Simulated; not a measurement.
Born–Oppenheimer molecular dynamics of BBrF2H2 (6 atoms, charge 0, multiplicity 1). It starts at the highest image of a converged band, a first-order saddle point between two minima.

Theory: RHF/def2-SVP.

- ensemble: NVE (velocity Verlet)
- time step: 0.5 fs
- steps asked: 200
- starting velocities drawn for: 100 K
- seed: 7715

First frame:

```xyz
6
Properties=species:S:1:pos:R:3
B 0.013 0.144 0.025
F 0.048 -0.063 1.524
F 1.152 -0.185 -0.502
H -1.045 -0.066 -0.455
Br 0.038 2.419 0.602
H 0.062 1.033 1.663
```

Task: What does the run give?

Result: All steps were run.

```
steps done                                               : 200
time covered                                             : 100 fs
mean temperature over the second half                    : 1601 K
spread of the potential energy over the second half      : 17.8 meV per atom
mean potential energy of the second half above the start : -129.4 meV per atom
```

The conserved energy stayed within 0.19 meV per atom of its start (net change -0.078 meV per atom), so the integration is sound. The kinetic energy rose, since the run started high on the potential surface and went downhill. It ends in pieces (BBrFH + FH), so much of that is their flight and rotation, not heat. A run of 0.1 ps of so small a system gives no equilibrium averages. The orbitals stay closed-shell, which can raise the energy where a bond breaks towards radicals; this wasn't checked here.

Task: What happens to the structure?

Result: Between its relaxed ends the band would form B1–Br5, F2–H6 and break B1–F2, Br5–H6. These pairs go: B1–Br5 2.35 → 1.96 Å, F2–H6 1.10 → 0.92 Å, B1–F2 1.51 → 3.91 Å, Br5–H6 1.75 → 4.29 Å. In the last frame they stand as after the step (other bonds may differ from the relaxed reactants and products). It ends as BBrFH + FH. Pairs count as bonded within 1.25 times the sum of covalent radii (0.12 Å more for H–H). Another seed would give other details.

Task: How do temperature and energy run in time?

Result: 
| time (fs) | T (K) | potential energy less start (eV) | conserved less start (meV/atom) |
| --- | --- | --- | --- |
| 0 | 100 | 0.000 | 0.00 |
| 5 | 94 | 0.003 | 0.02 |
| 10 | 166 | -0.034 | 0.02 |
| 15 | 334 | -0.121 | 0.02 |
| 20 | 575 | -0.245 | 0.06 |
| 25 | 983 | -0.457 | 0.02 |
| 30 | 1427 | -0.687 | -0.14 |
| 35 | 1480 | -0.714 | -0.07 |
| 40 | 1291 | -0.616 | 0.06 |
| 45 | 1498 | -0.724 | -0.12 |
| 50 | 1867 | -0.914 | -0.08 |
| 55 | 1935 | -0.949 | 0.00 |
| 60 | 1555 | -0.753 | -0.13 |
| 65 | 1281 | -0.611 | -0.02 |
| 70 | 1361 | -0.652 | 0.04 |
| 75 | 1685 | -0.820 | -0.15 |
| 80 | 1718 | -0.837 | -0.04 |
| 85 | 1419 | -0.682 | 0.03 |
| 90 | 1522 | -0.736 | -0.15 |
| 95 | 1613 | -0.782 | 0.05 |
| 100 | 1822 | -0.891 | -0.08 |

The run took 4.7 min on 1 thread of Arm Neoverse V1, on a shared host, peak memory 0.15 GiB.
